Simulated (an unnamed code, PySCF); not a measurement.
Reaction 2 R1 + R2 → P1, each structure at its B3LYP-D3(BJ)/def2-TZVP stationary point, reached from a drawn start (curvature not checked).
R1: H2O (SMILES O), charge 0, multiplicity 1.
R2: CH2O3 (SMILES O=C(O)O), charge 0, multiplicity 1.
P1, CH6O5 (SMILES O.O.O=C(O)O) (charge 0, multiplicity 1, Z-matrix in Å and degrees):
```
O
H 1 1.0059
C 1 1.3220 2 106.96
O 3 1.2111 1 126.21 2 -0.20
O 3 1.3434 4 123.87 1 179.30
H 5 0.9673 3 106.51 4 1.21
O 2 1.6514 1 163.34 3 49.28
H 7 0.9682 2 94.08 1 -52.88
H 7 0.9743 8 105.66 2 -97.09
O 9 1.9489 7 145.45 8 100.87
H 10 0.9623 9 134.30 7 -132.58
H 10 0.9661 11 106.44 9 -126.34
```

P less R. No zero-point or thermal terms. One arrangement of each flexible species, with no search for the lowest. No counterpoise correction.

Cores are frozen in the correlated methods. CBS: X⁻³ extrapolation of the correlation energy, Hartree–Fock from the larger set.

Codes used: the unnamed code with Gaussian orbitals; PySCF for the D3/D4 terms. Each number belongs to the level named beside it.

PBE/def2-TZVPPD gives -16.27 kcal/mol for the reaction energy.

Question: Predict the shift from PBE, with its sign, for: PBE-D3(BJ)/def2-TZVPPD, r2SCAN/def2-TZVPPD, PBE0/def2-TZVPPD, wB97M-V/def2-TZVPPD, B2PLYP/def2-TZVPPD, MP2/CBS(aug-cc-pVTZ, aug-cc-pVQZ), MP2/CBS(aug-cc-pVTZ, aug-cc-pVQZ) + ΔCCSD(T)/aug-cc-pVDZ.

Answer: PBE-D3(BJ)/def2-TZVPPD -2.02; r2SCAN/def2-TZVPPD -1.53; PBE0/def2-TZVPPD 0.43; wB97M-V/def2-TZVPPD -0.48; B2PLYP/def2-TZVPPD 1.04; MP2/CBS(aug-cc-pVTZ, aug-cc-pVQZ) -0.58; MP2/CBS(aug-cc-pVTZ, aug-cc-pVQZ) + ΔCCSD(T)/aug-cc-pVDZ -0.64 kcal/mol. 2 of 7 lie above PBE; the widest gap is to PBE-D3(BJ)/def2-TZVPPD.
